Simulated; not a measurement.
Q: These are the eigenvalues of the occupied orbitals of an atom or ion with whole-number occupations (eV). All-electron calculation, scalar-relativistic Kohn-Sham, PBE, spin-unpolarised, spherical densities, point nucleus. Program: a radial shooting solver on a logarithmic mesh with Libxc functionals.

1s: -133015.6
2s: -25906.25
2p: -21181.94
3s: -7120.549
3p: -5826.230
3d: -4803.920
4s: -2322.401
4p: -1898.786
4d: -1508.175
4f: -1107.594
5s: -969.8865
5p: -824.3207
5d: -677.7157

Which element is it, and in what charge state? The configuration may be excited.

A: Z = 97, berkelium, charge +25: Bk25+ in [Xe] 4f14 5d4. The list shows which subshells hold electrons but not how many an open one holds; the 1s level, -4888.2 hartree, gives Z - s = 98.9 by -(Z - s)^2/2, which with screening and relativity narrows Z to a few neighbours, and the depths of the outer levels then fix element, charge and occupations together.

Cost: the run behind this took 0.15 s of wall time on one thread (processor not recorded).
